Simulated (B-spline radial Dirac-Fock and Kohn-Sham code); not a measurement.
Model: Dirac-Fock ΔSCF + Breit + QED. Program: a radial atomic solver. Free neutral atoms.

**Question.** Order these X-ray lines by photon energy, lowest first.
A. Nd Lℓ
B. No Mβ
C. Pr Lβ15
D. Co Kβ3
E. Ho Lα1
F. La Lγ5

**Answer.** B (4384.9 eV), A (4629.6 eV), F (5609.6 eV), C (5845.4 eV), E (6718.5 eV), D (7644.8 eV).

**Question.** Order these X-ray lines by photon energy, lowest first.
A. Po Mγ
B. Pa Mα2
C. Cd Lβ4
D. Bk Mβ
E. Ac Mγ
F. I Lγ2

**Answer.** A (2824.9 eV), B (3075.6 eV), E (3277.2 eV), C (3370.5 eV), D (3842.5 eV), F (5049.8 eV).

Values without a named source are computed, but for edge energies of neutral atoms, which are taken from tables.
